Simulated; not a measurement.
`C[SiH2][CH2][SbH2]` + `[F][AlH][O][SiH3]` → `[SiH3][O][SbH2]` + `C[SiH2][CH2][AlH][F]`  (redistribution)

Gas-phase electronic energies from the program, PBE0-D4/def2-TZVP geometries. CCSD(T)/CBS is the MP2 limit (def2-TZVPP, def2-QZVPP) plus CCSD(T) − MP2 in def2-TZVPP, frozen cores. This one scheme is used for every species. DFT in def2-TZVPP. HSE06 is defined as in plane-wave codes. def2 core potentials past Kr. For Sb outer-core shells are correlated without core-valence functions, which leaves a few kJ/mol of doubt a bond. One conformer a species, not always the lowest.

```tsv
level	ΔE (kJ/mol)	difference from CCSD(T)/CBS
LDA (SPW92)	120.2	-7.9
PBE-D4	113.4	-14.7
revPBE-D4	113.8	-14.3
BLYP-D4	117.2	-10.9
PBE0-D4	120.3	-7.8
r2SCAN0-D4	126.3	-1.8
HSE06-D4	120.1	-8.0
BHLYP-D4	128.1	0.0
CAM-B3LYP-D4	122.6	-5.5
ωB97X-V	118.4	-9.7
ωB97M-V	121.0	-7.1
B2PLYP	124.8	-3.3
PBE-QIDH	128.4	0.3
PBE	111.1	-17.0
revPBE	108.0	-20.1
BLYP	112.3	-15.8
r2SCAN	120.1	-8.0
PBE0	118.3	-9.8
r2SCANh	122.4	-5.7
r2SCAN0	125.6	-2.5
HSE06	118.2	-9.9
BHLYP	125.0	-3.1
CAM-B3LYP	120.5	-7.6
LC-ωPBE	117.3	-10.8
RPA@PBE/def2-TZVPP	125.5	-2.6
HF/def2-SVP	134.4	6.3
MP2/def2-SVP	133.9	5.8
CCSD/def2-SVP	131.9	3.8
CCSD(T)/def2-SVP	130.6	2.5
HF/def2-TZVPP	128.2	0.1
MP2/def2-TZVPP	137.3	9.2
SCS-MP2/def2-TZVPP	132.8	4.7
CCSD/def2-TZVPP	132.4	4.3
CCSD(T)/def2-TZVPP	131.5	3.4
HF/def2-QZVPP	126.3	-1.8
MP2/def2-QZVPP	134.7	6.6
SCS-MP2/def2-QZVPP	130.4	2.3
HF/CBS(def2)	126.1	-2.0
MP2/CBS(def2)	133.9	5.8
CCSD/CBS(def2)	128.9	0.8
CCSD(T)/CBS	128.1	0
```

Largest T1 diagnostic among the species: 0.014.

Leaving LDA and LC-ωPBE aside and taking each functional with its dispersion term where it has one, the values, not all of them listed here, spread over 17.6 kJ/mol, from B97M-V to PBE-QIDH. LDA lies +9.1 kJ/mol from PBE without D4. In def2-TZVPP, CCSD(T) changes the Hartree–Fock value by +3.3 kJ/mol (the triples alone add −0.9 kJ/mol) and MP2 changes it by +9.1 kJ/mol. The D4 term adds +3.8 kJ/mol with B3LYP and +2.0 kJ/mol with PBE0; it sums over pairs of atoms, weighted by their polarisabilities, and B3LYP, whose exchange is more repulsive, gets the larger term.

CCSD(T)/CBS has its own doubt, a few kJ/mol and more with outer-core shells, so smaller differences from it don't rank the levels.

B3LYP here is the variant with VWN-RPA as its local correlation; programs differ in this.

Wall-clock times of runs on species here (8 to 13 atoms): revPBE-D4/def2-TZVPP single point (4 runs), 1.8 to 2.9 s each; PBE-D4/def2-TZVPP single point (4 runs), 2.2 to 3.6 s each; CCSD(T)/def2-SVP single point (4 runs), 2.7 to 7.5 s each; wB97X-V/def2-TZVPP single point (4 runs), 6.5 to 12 s each; MP2/def2-QZVPP single point (3 runs), 13 to 33 s each; PBE0-D4/def2-TZVP vibrational analysis (4 runs), 90 s to 3.7 min each. They ran on 2 to 4 threads of various AMD EPYC, Arm Neoverse and Intel Xeon processors. The hosts were shared, and the program was a development build.
